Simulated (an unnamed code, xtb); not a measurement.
Ranking isomers of C2H5AlCl

5 gas-phase structures of C2H5AlCl, found in a search over its isomers (lower ones may exist). Each was relaxed with GFN2-xTB; where two conformers were screened, the lower at r2SCAN-D4/def2-SVP is listed:

A. `C[CH2][Al][Cl]`, a doublet
B. `[CH2][Al]([CH3])[Cl]`, a doublet
C. `C[CH][AlH][Cl]`, a doublet
D. a doublet given by its coordinates
E. `[CH2][CH2][AlH][Cl]`, a doublet

D (Å):

```xyz
9

C     0.4347    0.2561    1.9688
C     1.1813   -0.9015    1.4238
Al   -0.8499   -1.0393    0.9467
Cl   -1.5469   -0.6059   -0.9050
H     0.6318    1.2210    1.5106
H     0.3320    0.3020    3.0465
H     1.5661   -1.6122    2.1452
H     1.8685   -0.6962    0.6089
H    -1.6646   -1.9870    1.8287
```

Close contacts (Å): C1–C2 1.48, C1–Al3 2.09, C2–Al3 2.09, Al3–Cl4 2.03, C1–H5 1.09, C1–H6 1.08, C2–H7 1.08, C2–H8 1.09, Al3–H9 1.53.

Question: Make a reasoned guess at their ranking by r2SCAN-D4/def2-SVP single-point energy.

Answer: Calculated order at r2SCAN-D4/def2-SVP: A (0.0), B (7.5), D (40.1), C (42.8), E (77.7) kJ/mol. Less than 1 kcal/mol parts D and C, so the order within that pair means little.

Energies above the lowest of each column, in kJ/mol; the last columns are at PBE0-D3(BJ)/def2-SVP geometries and were run for some of them only (a dash: not run or not comparable):

| structure | GFN2-xTB | HF/STO-3G | r2SCAN-D4/def2-SVP | PBE0-D3(BJ)/def2-SVP | CCSD(T)/def2-SVP + ΔMP2/def2-TZVPP |
| --- | --- | --- | --- | --- | --- |
| A | 4.2 | 64.2 | 0.0 | 0.0 | 0.0 |
| B | 84.3 | 0.0 | 7.5 | 26.4 | 11.7 |
| D | 0.0 | 137.6 | 40.1 | 35.9 | – |
| C | 19.1 | 50.9 | 42.8 | 53.4 | – |
| E | 34.5 | 127.1 | 77.7 | – | – |

CCSD(T)/def2-SVP + ΔMP2/def2-TZVPP puts A lowest of those it was run on; GFN2-xTB picks D, HF/STO-3G picks B. Flexible structures stand in one conformer each, not always the lowest. Frequencies (PBE0-D3(BJ)/def2-SVP) were run for A, B alone. Open shells are spin-unrestricted. ΔMP2 is the change of the MP2 energy from the smaller to the larger basis.

Over these structures GFN2-xTB departs from r2SCAN-D4/def2-SVP by 36.6 kJ/mol on average once a common shift is removed. The r2SCAN-D4/def2-SVP energy: about 3.3 s on a shared host. (unnamed code, xtb 6.7.1.)

Hardware used for the timed runs behind this: 2 threads of Arm Neoverse V1. The machines were shared with other jobs. The unnamed code was a development build.
